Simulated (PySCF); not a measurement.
Geometry:
| atom | x (Å) | y (Å) | z (Å) |
| --- | --- | --- | --- |
| W1 | -0.151 | 0.285 | -1.753 |
| O2 | 0.036 | -0.081 | 0.488 |
| C3 | 1.121 | 0.390 | 1.295 |
| C4 | 0.661 | 0.176 | 2.726 |
| C5 | -0.238 | -1.050 | 2.596 |
| C6 | -0.925 | -0.802 | 1.266 |
| H7 | 1.310 | 1.442 | 1.039 |
| H8 | 2.021 | -0.199 | 1.049 |
| H9 | 1.503 | 0.029 | 3.417 |
| H10 | 0.081 | 1.044 | 3.077 |
| H11 | 0.366 | -1.970 | 2.550 |
| H12 | -0.954 | -1.156 | 3.423 |
| H13 | -1.191 | -1.719 | 0.720 |
| H14 | -1.831 | -0.180 | 1.369 |
| C15 | -0.321 | 0.593 | -3.701 |
| O16 | -0.422 | 0.771 | -4.836 |
| C17 | 1.833 | -0.194 | -2.038 |
| O18 | 2.933 | -0.448 | -2.244 |
| C19 | -2.138 | 0.786 | -1.539 |
| O20 | -3.246 | 1.077 | -1.470 |
| C21 | 0.374 | 2.265 | -1.545 |
| O22 | 0.669 | 3.373 | -1.490 |
| C23 | -0.676 | -1.678 | -2.094 |
| O24 | -0.973 | -2.757 | -2.348 |

Geometry: PBE0-D3(BJ)/def2-SVP; GIAO shifts from PySCF, gas phase, scalar relativity only through the core potential, averaged over equivalent atoms.

At PBE0/pcSseg-1 (def2-TZVP on W) (335 basis functions):
```
          atoms  δ (ppm)
            O16    421.9
O18/O20/O22/O24    405.9
             O2     -0.4
            C15    223.8
C17/C19/C21/C23    211.3
          C3/C6     79.6
          C4/C5     29.4
  H7/H8/H13/H14     3.61
 H9/H10/H11/H12     1.77
```

Chemical shifts δ = σref − σ; $^{17}$O (334.56 ppm) vs H2O; TMS for $^{13}$C (184.41 ppm) and $^{1}$H (31.27 ppm), all at this level.

Question: Estimate the result of repeating the calculation with KT2/pcSseg-1 (def2-TZVP on W).

Answer: 
```json
{"atoms": "O16", "δ at KT2/pcSseg-1 (def2-TZVP on W)": "405.8", "change": "-16.1"}
{"atoms": "O18/O20/O22/O24", "δ at KT2/pcSseg-1 (def2-TZVP on W)": "383.6", "change": "-22.3"}
{"atoms": "O2", "δ at KT2/pcSseg-1 (def2-TZVP on W)": "14.8", "change": "+15.2"}
{"atoms": "C15", "δ at KT2/pcSseg-1 (def2-TZVP on W)": "200.8", "change": "-23.0"}
{"atoms": "C17/C19/C21/C23", "δ at KT2/pcSseg-1 (def2-TZVP on W)": "188.7", "change": "-22.6"}
{"atoms": "C3/C6", "δ at KT2/pcSseg-1 (def2-TZVP on W)": "80.9", "change": "+1.3"}
{"atoms": "C4/C5", "δ at KT2/pcSseg-1 (def2-TZVP on W)": "30.8", "change": "+1.4"}
{"atoms": "H7/H8/H13/H14", "δ at KT2/pcSseg-1 (def2-TZVP on W)": "3.72", "change": "+0.11"}
{"atoms": "H9/H10/H11/H12", "δ at KT2/pcSseg-1 (def2-TZVP on W)": "1.83", "change": "+0.06"}
```

Shifts are taken against calculated references (same method and geometry level): H2O for $^{17}$O (σref 330.66); $^{13}$C (σref 183.22) and $^{1}$H (σref 31.18) vs TMS.

The largest change is at C15 (carbon bonded to O, W). Cost: 335 basis functions. The order of the carbon signals is the same at both levels.

W is described by an effective core potential, so it has no shielding of its own here; spin–orbit effects on the atoms bonded to it, which can be large, are absent, and the values of these neighbours are rough. Unscaled 17O shifts of doubly bonded oxygen tend to come out too high, by tens of ppm or more. Experimental scales use liquid or dissolved standards, which lie at an offset from isolated H2O (liquid H2O: subtract about 36 ppm).

Wall times with 24 atoms in the input: PBE0/pcSseg-1 W:def2-TZVP NMR shielding, 1.9 min; KT2/pcSseg-1 W:def2-TZVP NMR shielding, 1.9 min. They ran on 2 threads of AMD EPYC 7B13. Each time covers all that its run computed. The hosts were shared, so the times are rough.
